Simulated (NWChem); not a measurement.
```json
[
 {"": "A", "SMILES": "FBF", "formula": "BHF2", "geometry optimised at": "PBE0/def2-SVP"},
 {"": "B", "SMILES": "BrBF", "formula": "BHBrF", "geometry optimised at": "PBE0/def2-SVP"},
 {"": "C", "SMILES": "B(F)Cl", "formula": "BHClF", "geometry optimised at": "PBE0/def2-SVP"},
 {"": "D", "SMILES": "IBF", "formula": "BHIF", "geometry optimised at": "PBE0/def2-SVP"}
]
```

Q: Rank by vertical ionisation energy (ΔSCF), lowest first, as NWChem gives it at PBE/def2-SVP; def2 core potentials past Kr.

A: D (10.21 eV), B (11.19 eV), C (11.89 eV), A (13.39 eV)
